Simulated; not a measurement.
Molecular dynamics of CH₄Cl₂Sn

Input file:

```yaml
crystal:
  periodic: [false, false, false]
  atoms:
    - { symbol: Sn, position_ang: [-0.41383, 0.049887, 0.424696] }
    - { symbol: H, position_ang: [0.839246, 0.263174, 1.686973] }
    - { symbol: Cl, position_ang: [2.184844, -0.374293, 0.742536] }
    - { symbol: Cl, position_ang: [-0.556871, 1.759527, -1.210818] }
    - { symbol: C, position_ang: [-1.011956, -1.701941, -0.672281] }
    - { symbol: H, position_ang: [-0.787569, -2.598891, -0.079721] }
    - { symbol: H, position_ang: [-2.087962, -1.64526, -0.88802] }
    - { symbol: H, position_ang: [-0.443902, -1.710903, -1.612966] }
basis:
  gaussian: { orbitals: def2-SVP }
hamiltonian:
  xc: pbe0
md:
  timestep: 0.5
  n_steps: 200
  ensemble: nve
  temperature: 100.0
  initial_velocities: maxwell_boltzmann
  seed: 5748
```

Run as:

```bash
$ dft run input.yaml --threads 2 --pin off --max-ram 3072MiB --backend cpu --events-out ev --progress --plain --runs-dir out
```

It starts at the highest image of a converged band. Of that band: Neighbouring images differ by up to 1.5 eV, so the band resolves the path poorly. A vibrational analysis at the climbing image gives one clearly imaginary mode, 981i cm⁻¹: a first-order saddle point.

Output, in part (one step line in 3, the closing report, with atoms numbered from 0):

```
md step     0: t =     0.00 fs  T =   100.0 K  F+E_penalty+E_count = -31961.40642132 eV  E_kin = 0.077556 eV  conserved = -31961.32886532 eV  (26 SCF iters)
md step     3: t =     1.50 fs  T =    78.9 K  F+E_penalty+E_count = -31961.38974370 eV  E_kin = 0.061173 eV  conserved = -31961.32857054 eV  (25 SCF iters)
md step     6: t =     3.00 fs  T =    58.0 K  F+E_penalty+E_count = -31961.37337831 eV  E_kin = 0.044979 eV  conserved = -31961.32839929 eV  (26 SCF iters)
md step     9: t =     4.50 fs  T =    61.8 K  F+E_penalty+E_count = -31961.37663964 eV  E_kin = 0.047932 eV  conserved = -31961.32870791 eV  (25 SCF iters)
md step    12: t =     6.00 fs  T =    50.8 K  F+E_penalty+E_count = -31961.36795989 eV  E_kin = 0.039375 eV  conserved = -31961.32858458 eV  (24 SCF iters)
md step    15: t =     7.50 fs  T =    40.0 K  F+E_penalty+E_count = -31961.35933753 eV  E_kin = 0.030986 eV  conserved = -31961.32835150 eV  (24 SCF iters)
md step    18: t =     9.00 fs  T =    61.8 K  F+E_penalty+E_count = -31961.37650531 eV  E_kin = 0.047920 eV  conserved = -31961.32858579 eV  (25 SCF iters)
md step    21: t =    10.50 fs  T =    81.1 K  F+E_penalty+E_count = -31961.39170676 eV  E_kin = 0.062865 eV  conserved = -31961.32884168 eV  (24 SCF iters)
md step    24: t =    12.00 fs  T =    62.6 K  F+E_penalty+E_count = -31961.37711609 eV  E_kin = 0.048574 eV  conserved = -31961.32854183 eV  (24 SCF iters)
md step    27: t =    13.50 fs  T =    48.5 K  F+E_penalty+E_count = -31961.36603117 eV  E_kin = 0.037580 eV  conserved = -31961.32845153 eV  (24 SCF iters)
md step    30: t =    15.00 fs  T =    52.2 K  F+E_penalty+E_count = -31961.36922909 eV  E_kin = 0.040495 eV  conserved = -31961.32873415 eV  (24 SCF iters)
md step    33: t =    16.50 fs  T =    37.2 K  F+E_penalty+E_count = -31961.35738221 eV  E_kin = 0.028822 eV  conserved = -31961.32856069 eV  (24 SCF iters)
md step    36: t =    18.00 fs  T =    25.7 K  F+E_penalty+E_count = -31961.34827899 eV  E_kin = 0.019926 eV  conserved = -31961.32835344 eV  (25 SCF iters)
md step    39: t =    19.50 fs  T =    47.3 K  F+E_penalty+E_count = -31961.36529875 eV  E_kin = 0.036707 eV  conserved = -31961.32859213 eV  (24 SCF iters)
md step    42: t =    21.00 fs  T =    66.1 K  F+E_penalty+E_count = -31961.38011096 eV  E_kin = 0.051297 eV  conserved = -31961.32881445 eV  (25 SCF iters)
md step    45: t =    22.50 fs  T =    51.8 K  F+E_penalty+E_count = -31961.36864608 eV  E_kin = 0.040139 eV  conserved = -31961.32850732 eV  (26 SCF iters)
md step    48: t =    24.00 fs  T =    47.8 K  F+E_penalty+E_count = -31961.36552267 eV  E_kin = 0.037101 eV  conserved = -31961.32842193 eV  (26 SCF iters)
md step    51: t =    25.50 fs  T =    66.8 K  F+E_penalty+E_count = -31961.38054621 eV  E_kin = 0.051824 eV  conserved = -31961.32872189 eV  (25 SCF iters)
md step    54: t =    27.00 fs  T =    69.9 K  F+E_penalty+E_count = -31961.38275561 eV  E_kin = 0.054230 eV  conserved = -31961.32852568 eV  (25 SCF iters)
md step    57: t =    28.50 fs  T =    83.7 K  F+E_penalty+E_count = -31961.39315334 eV  E_kin = 0.064880 eV  conserved = -31961.32827335 eV  (26 SCF iters)
md step    60: t =    30.00 fs  T =   145.2 K  F+E_penalty+E_count = -31961.44112086 eV  E_kin = 0.112629 eV  conserved = -31961.32849203 eV  (32 SCF iters)
md step    63: t =    31.50 fs  T =   224.6 K  F+E_penalty+E_count = -31961.50280850 eV  E_kin = 0.174155 eV  conserved = -31961.32865381 eV  (31 SCF iters)
md step    66: t =    33.00 fs  T =   304.4 K  F+E_penalty+E_count = -31961.56432119 eV  E_kin = 0.236073 eV  conserved = -31961.32824786 eV  (31 SCF iters)
md step    69: t =    34.50 fs  T =   446.6 K  F+E_penalty+E_count = -31961.67449204 eV  E_kin = 0.346359 eV  conserved = -31961.32813255 eV  (31 SCF iters)
md step    72: t =    36.00 fs  T =   672.4 K  F+E_penalty+E_count = -31961.84994885 eV  E_kin = 0.521489 eV  conserved = -31961.32845978 eV  (31 SCF iters)
md step    75: t =    37.50 fs  T =   938.4 K  F+E_penalty+E_count = -31962.05635804 eV  E_kin = 0.727784 eV  conserved = -31961.32857362 eV  (31 SCF iters)
md step    78: t =    39.00 fs  T =  1225.0 K  F+E_penalty+E_count = -31962.27896989 eV  E_kin = 0.950063 eV  conserved = -31961.32890708 eV  (31 SCF iters)
md step    81: t =    40.50 fs  T =  1488.1 K  F+E_penalty+E_count = -31962.48365096 eV  E_kin = 1.154148 eV  conserved = -31961.32950310 eV  (30 SCF iters)
md step    84: t =    42.00 fs  T =  1649.6 K  F+E_penalty+E_count = -31962.60905689 eV  E_kin = 1.279399 eV  conserved = -31961.32965835 eV  (29 SCF iters)
md step    87: t =    43.50 fs  T =  1700.4 K  F+E_penalty+E_count = -31962.64794191 eV  E_kin = 1.318750 eV  conserved = -31961.32919198 eV  (31 SCF iters)
md step    90: t =    45.00 fs  T =  1717.0 K  F+E_penalty+E_count = -31962.66071902 eV  E_kin = 1.331620 eV  conserved = -31961.32909950 eV  (25 SCF iters)
md step    93: t =    46.50 fs  T =  1722.9 K  F+E_penalty+E_count = -31962.66549289 eV  E_kin = 1.336235 eV  conserved = -31961.32925828 eV  (25 SCF iters)
md step    96: t =    48.00 fs  T =  1702.4 K  F+E_penalty+E_count = -31962.64928132 eV  E_kin = 1.320314 eV  conserved = -31961.32896728 eV  (25 SCF iters)
md step    99: t =    49.50 fs  T =  1694.6 K  F+E_penalty+E_count = -31962.64309393 eV  E_kin = 1.314231 eV  conserved = -31961.32886324 eV  (24 SCF iters)
md step   102: t =    51.00 fs  T =  1710.2 K  F+E_penalty+E_count = -31962.65563090 eV  E_kin = 1.326391 eV  conserved = -31961.32924037 eV  (23 SCF iters)
md step   105: t =    52.50 fs  T =  1686.4 K  F+E_penalty+E_count = -31962.63733986 eV  E_kin = 1.307892 eV  conserved = -31961.32944823 eV  (23 SCF iters)
md step   108: t =    54.00 fs  T =  1583.2 K  F+E_penalty+E_count = -31962.55707995 eV  E_kin = 1.227860 eV  conserved = -31961.32921958 eV  (25 SCF iters)
md step   111: t =    55.50 fs  T =  1420.0 K  F+E_penalty+E_count = -31962.43052305 eV  E_kin = 1.101292 eV  conserved = -31961.32923068 eV  (25 SCF iters)
md step   114: t =    57.00 fs  T =  1192.1 K  F+E_penalty+E_count = -31962.25362825 eV  E_kin = 0.924558 eV  conserved = -31961.32907067 eV  (24 SCF iters)
md step   117: t =    58.50 fs  T =   925.6 K  F+E_penalty+E_count = -31962.04632105 eV  E_kin = 0.717895 eV  conserved = -31961.32842588 eV  (23 SCF iters)
md step   120: t =    60.00 fs  T =   717.0 K  F+E_penalty+E_count = -31961.88431064 eV  E_kin = 0.556085 eV  conserved = -31961.32822523 eV  (25 SCF iters)
md step   123: t =    61.50 fs  T =   602.6 K  F+E_penalty+E_count = -31961.79586151 eV  E_kin = 0.467336 eV  conserved = -31961.32852541 eV  (24 SCF iters)
md step   126: t =    63.00 fs  T =   541.1 K  F+E_penalty+E_count = -31961.74822283 eV  E_kin = 0.419639 eV  conserved = -31961.32858375 eV  (24 SCF iters)
md step   129: t =    64.50 fs  T =   523.7 K  F+E_penalty+E_count = -31961.73446795 eV  E_kin = 0.406143 eV  conserved = -31961.32832490 eV  (25 SCF iters)
md step   132: t =    66.00 fs  T =   583.9 K  F+E_penalty+E_count = -31961.78133981 eV  E_kin = 0.452868 eV  conserved = -31961.32847166 eV  (25 SCF iters)
md step   135: t =    67.50 fs  T =   700.8 K  F+E_penalty+E_count = -31961.87220738 eV  E_kin = 0.543505 eV  conserved = -31961.32870269 eV  (24 SCF iters)
md step   138: t =    69.00 fs  T =   840.8 K  F+E_penalty+E_count = -31961.98058806 eV  E_kin = 0.652059 eV  conserved = -31961.32852916 eV  (24 SCF iters)
md step   141: t =    70.50 fs  T =  1024.1 K  F+E_penalty+E_count = -31962.12278737 eV  E_kin = 0.794224 eV  conserved = -31961.32856343 eV  (25 SCF iters)
md step   144: t =    72.00 fs  T =  1243.5 K  F+E_penalty+E_count = -31962.29331709 eV  E_kin = 0.964410 eV  conserved = -31961.32890758 eV  (24 SCF iters)
md step   147: t =    73.50 fs  T =  1445.7 K  F+E_penalty+E_count = -31962.45025666 eV  E_kin = 1.121247 eV  conserved = -31961.32900936 eV  (23 SCF iters)
md step   150: t =    75.00 fs  T =  1612.7 K  F+E_penalty+E_count = -31962.57955514 eV  E_kin = 1.250707 eV  conserved = -31961.32884819 eV  (23 SCF iters)
md step   153: t =    76.50 fs  T =  1762.3 K  F+E_penalty+E_count = -31962.69585282 eV  E_kin = 1.366767 eV  conserved = -31961.32908595 eV  (23 SCF iters)
md step   156: t =    78.00 fs  T =  1861.0 K  F+E_penalty+E_count = -31962.77271972 eV  E_kin = 1.443305 eV  conserved = -31961.32941444 eV  (23 SCF iters)
md step   159: t =    79.50 fs  T =  1868.2 K  F+E_penalty+E_count = -31962.77816827 eV  E_kin = 1.448918 eV  conserved = -31961.32924981 eV  (30 SCF iters)
md step   162: t =    81.00 fs  T =  1813.6 K  F+E_penalty+E_count = -31962.73569386 eV  E_kin = 1.406529 eV  conserved = -31961.32916483 eV  (30 SCF iters)
md step   165: t =    82.50 fs  T =  1719.7 K  F+E_penalty+E_count = -31962.66301030 eV  E_kin = 1.333695 eV  conserved = -31961.32931485 eV  (31 SCF iters)
md step   168: t =    84.00 fs  T =  1573.6 K  F+E_penalty+E_count = -31962.54964873 eV  E_kin = 1.220408 eV  conserved = -31961.32924119 eV  (31 SCF iters)
md step   171: t =    85.50 fs  T =  1392.7 K  F+E_penalty+E_count = -31962.40905329 eV  E_kin = 1.080127 eV  conserved = -31961.32892582 eV  (31 SCF iters)
md step   174: t =    87.00 fs  T =  1223.1 K  F+E_penalty+E_count = -31962.27755539 eV  E_kin = 0.948565 eV  conserved = -31961.32899058 eV  (30 SCF iters)
md step   177: t =    88.50 fs  T =  1054.7 K  F+E_penalty+E_count = -31962.14716230 eV  E_kin = 0.817969 eV  conserved = -31961.32919376 eV  (31 SCF iters)
md step   180: t =    90.00 fs  T =   860.3 K  F+E_penalty+E_count = -31961.99611926 eV  E_kin = 0.667226 eV  conserved = -31961.32889339 eV  (31 SCF iters)
md step   183: t =    91.50 fs  T =   683.7 K  F+E_penalty+E_count = -31961.85888046 eV  E_kin = 0.530242 eV  conserved = -31961.32863842 eV  (30 SCF iters)
md step   186: t =    93.00 fs  T =   573.5 K  F+E_penalty+E_count = -31961.77325880 eV  E_kin = 0.444763 eV  conserved = -31961.32849562 eV  (31 SCF iters)
md step   189: t =    94.50 fs  T =   568.0 K  F+E_penalty+E_count = -31961.76855375 eV  E_kin = 0.440511 eV  conserved = -31961.32804324 eV  (31 SCF iters)
md step   192: t =    96.00 fs  T =   737.6 K  F+E_penalty+E_count = -31961.90013332 eV  E_kin = 0.572086 eV  conserved = -31961.32804703 eV  (32 SCF iters)
md step   195: t =    97.50 fs  T =  1068.4 K  F+E_penalty+E_count = -31962.15774165 eV  E_kin = 0.828625 eV  conserved = -31961.32911641 eV  (31 SCF iters)
md step   198: t =    99.00 fs  T =  1389.2 K  F+E_penalty+E_count = -31962.40721821 eV  E_kin = 1.077394 eV  conserved = -31961.32982423 eV  (30 SCF iters)
md step   200: t =   100.00 fs  T =  1530.5 K  F+E_penalty+E_count = -31962.51667911 eV  E_kin = 1.187028 eV  conserved = -31961.32965097 eV  (27 SCF iters)
Total energy: -31962.51670753 eV, -1174.6008240296 hartree
Atom 0 at    -0.361395     0.017065     0.397191 Å, force     0.626720     0.753847     1.258806 eV/Å
Atom 1 at    -0.146309     0.667121     2.017363 Å, force    -1.166750    -0.168557    -0.516705 eV/Å
Atom 2 at     1.971150    -0.277483     0.677518 Å, force     0.381342    -0.477816    -0.507123 eV/Å
Atom 3 at    -0.461921     1.782569    -1.129435 Å, force    -0.232887     0.145219    -0.164827 eV/Å
Atom 4 at    -1.105692    -1.746337    -0.508931 Å, force     0.431276     0.165944    -0.903236 eV/Å
Atom 5 at    -0.938437    -2.570389     0.174802 Å, force    -0.260868    -0.438119     0.320804 eV/Å
Atom 6 at    -2.007888    -1.837964    -1.149178 Å, force     0.025002     0.420199     0.789993 eV/Å
Atom 7 at    -0.269747    -1.771262    -1.219435 Å, force     0.196166    -0.400718    -0.277712 eV/Å
Dipole moment:    -0.705530    -0.535874     0.092609 e Å
```

All steps were run. The conserved energy stayed within 0.12 meV per atom of its start (net change -0.098 meV per atom), so the integration is sound. The kinetic energy rose, since the run started high on the potential surface and went downhill. A run of 0.1 ps of so small a system gives no equilibrium averages. The orbitals stay closed-shell, which can raise the energy where a bond breaks towards radicals; this wasn't checked here.

Between its relaxed ends the band would form H2–Cl3 and break Sn1–H2. These pairs go: H2–Cl3 1.76 → 2.68 Å, Sn1–H2 1.79 → 1.76 Å. In the last frame they stand as before the step (other bonds may differ from the relaxed reactants and products). It ends as one piece, CH4Cl2Sn. Pairs count as bonded within 1.25 times the sum of covalent radii (0.12 Å more for H–H).

Last frame:

```xyz
8
Properties=species:S:1:pos:R:3
Sn -0.361 0.017 0.397
H -0.146 0.667 2.017
Cl 1.971 -0.278 0.677
Cl -0.462 1.783 -1.129
C -1.106 -1.746 -0.509
H -0.938 -2.570 0.175
H -2.008 -1.838 -1.149
H -0.270 -1.771 -1.219
```

The run took 9.6 min on 2 threads of Arm Neoverse V1, with other jobs on the host, peak memory 0.22 GiB.
